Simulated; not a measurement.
Ligand exchange: Cd(CH3)(SH) + C3H9BS → Cd(SH)2 + C4H11B

Species: Cd(CH3)(SH), singlet; C3H9BS `CC(C)BS`, singlet; Cd(SH)2, singlet; C4H11B `CBC(C)C`, singlet. The partners trade CH3 for SH: Cd–CH3 and B–SH bonds give way to Cd–SH and B–CH3.

Shapes, held fixed at every level: PBE0-D4/def2-TZVP. Flexible molecules stand in one conformer, not always the lowest. Programs: an electronic-structure code. Electronic energies: no zero-point or thermal term.

| level | kind | ΔE (kJ/mol) | less CCSD(T)/def2-TZVPP | core time (sum over the molecules) |
| --- | --- | --- | --- | --- |
| PBE-D4/def2-TZVPP | GGA | -4.9 | -0.5 | 43 s |
| PBE0-D4/def2-TZVPP | global hybrid | -13.3 | -8.9 | 59 s |
| wB97M-V/def2-TZVPP | range-separated hybrid | -16.3 | -11.9 | 2.9 min |
| wB97X-V/def2-TZVPP | range-separated hybrid | -16.7 | -12.3 | 2.3 min |
| B2PLYP/def2-TZVPP | double hybrid | -9.8 | -5.4 | 1.8 min |
| MP2/def2-TZVPP | perturbation theory | +0.9 | +5.3 | – |
| CCSD(T)/def2-SVP | coupled cluster or CI | -4.9 | -0.5 | 2.1 min |
| CCSD(T)/def2-TZVPP | coupled cluster or CI | -4.4 | 0.0 | 25 min |

The highest level, CCSD(T)/def2-TZVPP, gives ΔE = -4.4 kJ/mol; the levels span -16.7 to +0.9. They disagree on the sign: 1 of 8 are positive. The column of differences is taken from that level and isn't an error. No measured value is set beside it here. For atoms past krypton def2 sets carry core potentials with scalar relativity. Outer-core shells of Cd are correlated, in sets that cover them unevenly. Core time is wall time times threads, on shared x86 and Arm servers, and rough.

Cost: 31 timed runs behind this (inputs of 5 to 16 atoms) needed 2.2 s to 4.8 min of wall time each (median 11 s), on 2 to 4 threads of Arm Neoverse V1 (where recorded), plus one NVIDIA H100 GPU for 2 of the runs. Some hosts and some GPUs were shared, and the program was a development build.
